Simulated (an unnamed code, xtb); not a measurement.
Ranking isomers of C5H9BClN

5 gas-phase structures of C5H9BClN, from a drawn sample of its isomers (lower ones may exist). Each was relaxed with GFN2-xTB; where two conformers were screened, the lower at r2SCAN-D4/def2-SVP is listed:

A. `CNB[C@@H]1C/C1=C/Cl`, a singlet
B. `CNB[C@@H]1C/C1=C\Cl`, a singlet
C. `C=C(Cl)[C@@H]1BNCC1`, a singlet
D. `Cl[BH2-][N+]#CCC1CC1`, a singlet
E. `C=CC[B@H-](Cl)[N+]#CC`, a singlet

Problem. Which do you expect lowest at r2SCAN-D4/def2-SVP, and how would the others follow?

Solution. Calculated order at r2SCAN-D4/def2-SVP: C (0.0), E (10.8), D (21.5), A (29.9), B (30.3) kcal/mol. Less than 1 kcal/mol parts A and B, so the order within that pair means little.

Energies above the lowest of each column, in kcal/mol; the last columns are at PBE-D3(BJ)/def2-SVP geometries and were run for some of them only (a dash: not run or not comparable):

```
structure  GFN2-xTB  HF/STO-3G  r2SCAN-D4/def2-SVP  PBE-D3(BJ)/def2-SVP  CCSD(T)/def2-SVP + ΔMP2/def2-TZVPP
        C       0.0        0.0                 0.0                  0.0                                 0.0
        E      25.0       33.4                10.8                  8.7                                 6.5
        D      14.5       32.7                21.5                 19.4                                22.0
        A      27.3       44.7                29.9                    –                                   –
        B      27.8       43.9                30.3                    –                                   –
```

Every level run on C puts it lowest or level with the lowest. Flexible structures stand in one conformer each, not always the lowest. D keeps a small imaginary mode. Frequencies (GFN2-xTB) were run for C, D, E alone. ΔMP2 is the change of the MP2 energy from the smaller to the larger basis.

Over these structures GFN2-xTB departs from r2SCAN-D4/def2-SVP by 5.5 kcal/mol on average once a common shift is removed. The r2SCAN-D4/def2-SVP energy: about 3.3 s on a shared host (unnamed code, xtb 6.7.1).

Hardware for the timed runs behind this: 2 threads of Intel Xeon at 2.7 GHz. The machines were shared with other jobs. The unnamed code was a development build.
